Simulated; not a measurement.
Values are calculated unless marked as measured or tabulated.
Isoelectronic series with 23 electrons, all held in the configuration [Ar] 3d5, which need not be the ground one along the series. Level of theory: Dirac Kohn-Sham, PBE, spin-unpolarised, spherical densities, point nucleus; open shells are shared between the two j in proportion to 2j + 1 (a radial shooting solver on a logarithmic mesh with Libxc functionals). Total energies (hartree) and orbital eigenvalues (hartree):

[
 {"ion": "Dy43+", "E (hartree)": "-10709.0574", "3d5/2": "-124.5863", "3d3/2": "-126.1821", "3p3/2": "-136.0630", "3p1/2": "-143.0145"},
 {"ion": "Lu48+", "E (hartree)": "-12634.4738", "3d5/2": "-152.5559", "3d3/2": "-154.8227", "3p3/2": "-165.7396", "3p1/2": "-175.6527"},
 {"ion": "Os53+", "E (hartree)": "-14752.5440", "3d5/2": "-183.3257", "3d3/2": "-186.4579", "3p3/2": "-198.4306", "3p1/2": "-212.2602"},
 {"ion": "Tl58+", "E (hartree)": "-17076.2602", "3d5/2": "-216.9024", "3d3/2": "-221.1305", "3p3/2": "-234.1807", "3p1/2": "-253.1290"},
 {"ion": "Rn63+", "E (hartree)": "-19621.6146", "3d5/2": "-253.2934", "3d3/2": "-258.8877", "3p3/2": "-273.0391", "3p1/2": "-298.6191"},
 {"ion": "Pa68+", "E (hartree)": "-22408.5986", "3d5/2": "-292.5066", "3d3/2": "-299.7809", "3p3/2": "-315.0592", "3p1/2": "-349.1797"},
 {"ion": "Cm73+", "E (hartree)": "-25462.7018", "3d5/2": "-334.5499", "3d3/2": "-343.8660", "3p3/2": "-360.2983", "3p1/2": "-405.3822"},
 {"ion": "Md78+", "E (hartree)": "-28817.2568", "3d5/2": "-379.4306", "3d3/2": "-391.2023", "3p3/2": "-408.8170", "3p1/2": "-467.9691"},
 {"ion": "Sg83+", "E (hartree)": "-32517.2973", "3d5/2": "-427.1547", "3d3/2": "-441.8521", "3p3/2": "-460.6782", "3p1/2": "-537.9358"},
 {"ion": "Rg88+", "E (hartree)": "-36626.3426", "3d5/2": "-477.7253", "3d3/2": "-495.8788", "3p3/2": "-515.9447", "3p1/2": "-616.6707"},
 {"ion": "Lv93+", "E (hartree)": "-41239.4002", "3d5/2": "-531.1398", "3d3/2": "-553.3433", "3p3/2": "-574.6747", "3p1/2": "-706.2201"}
]

Cost: 11 timed runs behind this needed 0.06 s of wall time each, on one thread (processor not recorded).
